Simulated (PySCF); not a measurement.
**Polonium: a sound run and one with changed settings**

Sound run: Po [Xe] 4f14 5d10 6s2 6p4, Po⁺ [Xe] 4f14 5d10 6s2 6p3. All numbers are calculated (PySCF 2.14, a scalar-relativistic core potential, in def2-TZVP with the def2 core potential (60 electrons)). In the sound run the correlated levels freeze 5s2 5p6 5d10 outside the core potential. The sound run starts from symmetry-adapted Hartree-Fock orbitals and uses a fine grid where one is needed.

Changed run: all electrons correlated in a basis built for the valence shell.

```json
{"species": "Po", "method": "MP2", "sound run (hartree)": "-236.79993", "changed run (hartree)": "-237.24907", "converged": "yes"}
{"species": "Po⁺", "method": "MP2", "sound run (hartree)": "-236.51088", "changed run (hartree)": "-236.95622", "converged": "yes"}
```

Ionisation energy of Po:

```json
{"method": "UHF", "sound run (eV)": "7.259", "changed run (eV)": "7.259"}
{"method": "MP2", "sound run (eV)": "7.865", "changed run (eV)": "7.969"}
{"method": "SCS-MP2", "sound run (eV)": "7.922", "changed run (eV)": "7.974"}
```

A valence basis has no tight correlating functions, so it recovers only part of the core correlation, and not evenly between atom and ion.

For comparison, NIST gives 8.418 eV between the lowest levels.

Time and hardware: 12 of the runs behind this (PySCF) needed 0.02 to 1.1 s of wall time each (median 0.31 s), on one thread of Intel Xeon 6975P-C. The hosts were shared with other jobs. Work shared with other runs, such as the integrals, isn't counted.
